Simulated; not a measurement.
Species: Cn. Configuration: [Rn] 5f14 6d10 7s2 (a chosen configuration; the ground configuration is not known). Method: Dirac Kohn-Sham, BLYP, spin-unpolarised, spherical densities, finite nucleus; Fermi nuclear charge, rms radius 6.07 fm (estimated from 0.836 A^(1/3) + 0.57 fm); computed with a radial shooting solver on a logarithmic mesh with Libxc functionals.

Spin-orbit splittings of the eigenvalues, e(l+1/2) - e(l-1/2), with zeta = 2 splitting/(2l+1) and mean radii in bohr:

shell  occ.  splitting (eV)  zeta (eV)  <r> j=l-1/2  <r> j=l+1/2
2p        6               ?          ?      0.03121      0.04461
3p        6            2620       1747      0.09861       0.1225
3d       10           447.8      179.1       0.1044       0.1109
4p        6           745.7      497.1       0.2245       0.2681
4d       10           120.5      48.18       0.2595       0.2711
4f       14           35.41      10.12       0.2503       0.2557
5p        6           213.2      142.2       0.4609       0.5466
5d       10           30.18      12.07       0.5783       0.6040
5f       14           6.317      1.805       0.7032       0.7203
6p        6           43.86      29.24       0.9938        1.232
6d       10           3.173      1.269        1.668        1.832

Estimate the 2p splitting.

Answer. 10840 eV (zeta = 7229 eV).

The calculation behind this took 0.2 s of wall time on one thread of Arm Neoverse V2. The host was shared with other jobs.
